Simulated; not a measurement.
Reactions of F2H4OSi2 (`O[SiH](F)[SiH2]F`).

Calculated with an electronic-structure code (gas phase, PBE0-D4/def2-TZVP geometries, no zero-point term in ΔE). CBS: MP2 limit from def2 TZ/QZ plus the TZ coupled-cluster correction, frozen cores. This one scheme is used for every species. Elements past krypton have def2 core potentials. For Ga, I, Se, Sn outer-core shells are correlated without core-valence functions, which leaves a few kJ/mol of doubt a bond. Scalar relativity is left out up to krypton. Each species was taken in one conformer, which may not be the lowest.

```
                                                                           reaction  CCSD/CBS(def2) (kJ/mol)  CCSD(T)/CBS(def2) (kJ/mol)
                                   `O[SiH](F)[SiH2]F` + H₂ → `O[SiH2]F` + `F[SiH3]`                      -48                         -43
                             `O[SiH](F)[SiH2]F` + `NBO` → `NBO[SiH2]F` + `O[SiH2]F`                     -143                        -140
                  `O[SiH](F)[SiH2]F` + `COC[SeH]` → `F[SiH2]OC[SeH]` + `C[SiH](O)F`                     -229                        -227
                           `O[SiH](F)[SiH2]F` + H₂Se → `O[SiH](F)[SeH]` + `F[SiH3]`                      -93                         -93
            `O[SiH](F)[SiH2]F` + `N[BH][SnH3]` → `F[SiH2][BH][SnH3]` + `N[SiH](O)F`                       58                          62
`O[SiH](F)[SiH2]F` + `C[Si](N)(N)[SiH3]` → `C[SiH](F)[SiH2]F` + `N[Si](N)(O)[SiH3]`                      -13                         -12
              `O[SiH](F)[SiH2]F` + `F[SiH](S)I` → `O[SiH](F)[SiH2]I` + `F[SiH](F)S`                      -39                         -40
      `O[SiH](F)[SiH2]F` + `[CH3][AlH][BH]O` → `C[SiH2][SiH](O)F` + `O[BH][AlH][F]`                      -82                         -82
       `O[SiH](F)[SiH2]F` + `[BH2][GaH][OH]` → `O[Si](O)(F)[SiH2]F` + `[BH2][GaH2]`                      -57                         -55
                     `O[SiH](F)[SiH2]F` + `OC[SeH]` → `F[SiH2]OC[SeH]` + `O[SiH2]F`                     -138                        -136
```

Largest T1 diagnostic: 0.015, for `[BH2][GaH][OH]`.

Wall times of runs on species here (2 to 15 atoms): PBE0-D4/def2-TZVP relaxation (27 runs), 0.15 s to 4.4 min each on 2 to 4 threads, plus one NVIDIA H100 GPU for 2 of the runs; PBE0-D4/def2-TZVP vibrational analysis (23 runs), 0.15 s to 6.1 min each on 2 to 4 threads. They ran on various AMD EPYC, Arm Neoverse and Intel Xeon processors (where recorded). Some hosts and some GPUs were shared, so the times are rough. The program was a development build.
